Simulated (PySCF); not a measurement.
**Electron correlation in Pd (palladium, neutral)**

[Kr] 4d9 5p1, one real determinant (an excited configuration). Computed with PySCF 2.14 in aug-cc-pwCVDZ-PP with ECP28MDF (6s6p5d3f, 70 functions), with scalar relativity through the core potential. Frozen: 4s2 4p6; 10 electrons correlated.

```json
{"level": "CCSD", "correlation energy (mhartree)": "-277.63"}
{"level": "(T)", "correlation energy (mhartree)": "-9.14"}
{"level": "CCSD(T)", "correlation energy (mhartree)": "-286.77"}
```

Diagnostics: T1 = 0.024, D1 = 0.1033, largest double amplitude 0.029.

The real determinant used has ⟨L²⟩ near 8 against 12 for a pure F term, so it mixes terms.

Cost of the coupled-cluster step: about 26 core-seconds, for 10 correlated electrons.

Iterations:

```
CC2 = 0
CCSD nocc = (np.int64(6), np.int64(4)), nmo = (66, 66)
frozen orbitals [[0, 1, 2, 3], [0, 1, 2, 3]]
max_cycle = 100
direct = 0
conv_tol = 1e-08
conv_tol_normt = 1e-06
diis_space = 8
diis_start_cycle = 0
Init t2, MP2 energy = -0.288907596364788
Init E_corr(UCCSD) = -0.288907596368268
cycle = 1  E_corr(UCCSD) = -0.272621771992402  dE = 0.0162858244  norm(t1,t2) = 0.0579192
cycle = 2  E_corr(UCCSD) = -0.276330846772997  dE = -0.00370907478  norm(t1,t2) = 0.0264869
cycle = 3  E_corr(UCCSD) = -0.276837225265954  dE = -0.000506378493  norm(t1,t2) = 0.0171496
cycle = 4  E_corr(UCCSD) = -0.277564119018151  dE = -0.000726893752  norm(t1,t2) = 0.0068212
cycle = 5  E_corr(UCCSD) = -0.277563709755694  dE = 4.09262456e-07  norm(t1,t2) = 0.00270291
cycle = 6  E_corr(UCCSD) = -0.27754695308527  dE = 1.67566704e-05  norm(t1,t2) = 0.0019828
cycle = 7  E_corr(UCCSD) = -0.277624147189473  dE = -7.71941042e-05  norm(t1,t2) = 0.00128156
cycle = 8  E_corr(UCCSD) = -0.277640775366231  dE = -1.66281768e-05  norm(t1,t2) = 0.000766217
cycle = 9  E_corr(UCCSD) = -0.277627115484119  dE = 1.36598821e-05  norm(t1,t2) = 0.000459113
cycle = 10  E_corr(UCCSD) = -0.277627364733175  dE = -2.49249055e-07  norm(t1,t2) = 0.000227569
cycle = 11  E_corr(UCCSD) = -0.277629424061795  dE = -2.05932862e-06  norm(t1,t2) = 0.00012766
cycle = 12  E_corr(UCCSD) = -0.277627476400983  dE = 1.94766081e-06  norm(t1,t2) = 5.84924e-05
cycle = 13  E_corr(UCCSD) = -0.27762815482816  dE = -6.78427176e-07  norm(t1,t2) = 2.74897e-05
cycle = 14  E_corr(UCCSD) = -0.2776280009284  dE = 1.5389976e-07  norm(t1,t2) = 1.05964e-05
cycle = 15  E_corr(UCCSD) = -0.277628152466371  dE = -1.51537971e-07  norm(t1,t2) = 5.6222e-06
cycle = 16  E_corr(UCCSD) = -0.277628155595195  dE = -3.12882398e-09  norm(t1,t2) = 3.2956e-06
cycle = 17  E_corr(UCCSD) = -0.277628109100374  dE = 4.64948214e-08  norm(t1,t2) = 1.8257e-06
cycle = 18  E_corr(UCCSD) = -0.277628107057777  dE = 2.04259659e-09  norm(t1,t2) = 1.01162e-06
cycle = 19  E_corr(UCCSD) = -0.277628116911309  dE = -9.85353188e-09  norm(t1,t2) = 6.37585e-07
UCCSD converged
E(UCCSD) = -126.7807152639476  E_corr = -0.2776281169113088
UCCSD(T) correction = -0.0091408998397064
```

The reference is one real determinant that mixes LS terms of this configuration.
